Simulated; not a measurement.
# Four-centre ligand exchange

Start structure (CH$_{8}$AlO$_{2}$Si, doublet), relaxed at PBE0-D4/def2-TZVP:

```
atom    x (Å)    y (Å)    z (Å)
 Al1  -1.0927  -0.0712   0.1749
  O2   0.3110   0.8036  -0.3700
 Si3   1.2999   1.2931  -1.5575
  C4  -0.9054  -2.0250   0.2842
  H5   0.0805   1.1879   1.8525
  O6  -0.6494   0.5827   2.0572
  H7   1.4668   2.7736  -1.5141
  H8   2.6481   0.6774  -1.4055
  H9   0.7725   0.9254  -2.9018
 H10  -1.6778  -2.4796   0.9102
 H11   0.0734  -2.2856   0.7013
 H12  -0.9785  -2.4793  -0.7084
 H13  -1.3485   1.0971   2.4769
```

The step: CH₆AlOSi ([CH3][Al][O][SiH3]) + H₂O → CH₄AlO ([CH3][Al][OH]) + SiH₄O ([OH][SiH3]) (still joined by a long Al–O bond); bonds formed: O2–H5; dative contacts that become bonds: Al1–O6; bonds broken: H5–O6; bonds weakened to dative contacts: Al1–O2. Basis: def2-TZVPP and def2-QZVPP; cores frozen in the correlated methods; orbitals are unrestricted. Extrapolation: Hartree–Fock as exp(−7.88 √X), correlation as X^−2.97. Energies below are by CCSD(T) at an estimated basis limit (MP2 extrapolated from triple and quadruple zeta, plus CCSD(T) − MP2 in triple zeta).

Task: What are the electronic barrier and the energy of the step, from the start structure to the end structure? (Judge from chemistry; the value comes from the calculation.)

Result: By the calculation: Barrier 0.532 eV; step energy 0.281 eV (uphill); reverse barrier, their difference, 0.250 eV. Barrier and step energy count from the start structure, the reverse barrier from the end structure.

The saddle point: One imaginary mode of 849i cm⁻¹.
```
  pair  start (Å)  saddle (Å)  end (Å)
Al1–O6       2.04        1.86     1.76
 O2–H5       2.27        1.16     0.98
Al1–O2       1.74        1.92     2.04
 H5–O6       0.97        1.28     1.97
```

Zero-point energy (harmonic, PBE0-D4): ZPE is 2.443 eV at the start and 2.344 eV at the saddle, so the barrier goes from 0.532 to 0.433 eV.

T1 diagnostic: at most 0.013. ⟨S²⟩ of the unrestricted Hartree–Fock references: 0.75 (a pure state has 0.75).

Labels in which every atom is bracketed show which atoms are joined, not bond orders.

For scale, one of the runs: CCSD(T)/def2-TZVPP, 289 basis functions, launched by `dft run in.yaml --threads 4 --pin off --events-out ev --progress --plain --max-ram 46080MiB --backend cuda --devices 0, --max-vram 37GiB`. Time: 13 s of wall clock on 4 CPU threads of an AMD EPYC 7R13 and a share of one NVIDIA H100; the host was shared. Peak host memory: 0.88 GiB.
